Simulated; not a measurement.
Input file for the program: U-B3LYP/cc-pVTZ on BFH4O (SMILES BF.O), a point of a bond scan (R = 3.842 Å).

Input:
```yaml
crystal:
  periodic: [false, false, false]
  atoms:
    - {symbol: B, position_ang: [-0.69712148, 0.24214872, 0.15347662]}
    - {symbol: H, position_ang: [-1.45340785, 0.71894587, 3.88969032]}
    - {symbol: H, position_ang: [-1.54976694, -0.17853158, -0.57952617]}
    - {symbol: F, position_ang: [0.15679436, 1.16836710, -0.40105240]}
    - {symbol: O, position_ang: [0.34632678, -1.19622151, 0.24625223]}
    - {symbol: H, position_ang: [1.12413546, -0.97129229, 0.77640151]}
    - {symbol: H, position_ang: [0.66293638, -1.39759941, -0.64584812]}
basis:
  gaussian:
    orbitals: cc-pVTZ
hamiltonian:
  xc: {name: B3LYP}
magnetization: {spin_polarized: true, initial_magnetization: 0}
```

Program output:

```
WARN dft: RAYON_NUM_THREADS=1 ignored (pool sized by the plan → 1); use --threads N
Functional definition: B3LYP
integrals: 0.04 GiB planned
765 factors; their error is unknown
mean field: 0.54 GiB planned
mean field evaluation 1: about -5496.7749 eV, gradient 3.7e1 eV
mean field evaluation 2: about -5479.0562 eV, gradient 6.1e1 eV
mean field evaluation 4: about -5492.4117 eV, gradient 2.2e1 eV
mean field evaluation 8: about -5501.2136 eV, gradient 1.1e1 eV
mean field evaluation 16: about -5503.4286 eV, gradient 1.2e-5 eV
mean field evaluation 32: about -5504.4479 eV, gradient 4.5e-1 eV
mean field -5504.43709225 eV, -202.2843320988 hartree, gradient 2.6e-5 eV, S^2 0.927693; 3 other end points of the search recorded, 0 dependent functions left out
reference -5504.43733515 eV, -202.2843410251 hartree; 13, 13 occupied and 133, 133 virtual orbitals, 765 factors
Total energy: -5504.43733515 eV, -202.2843410251 hartree
```

The run converged. Its determinant has ⟨S²⟩ = 0.93, a mixture of spin states.

Cost: roughly 6 core-seconds.
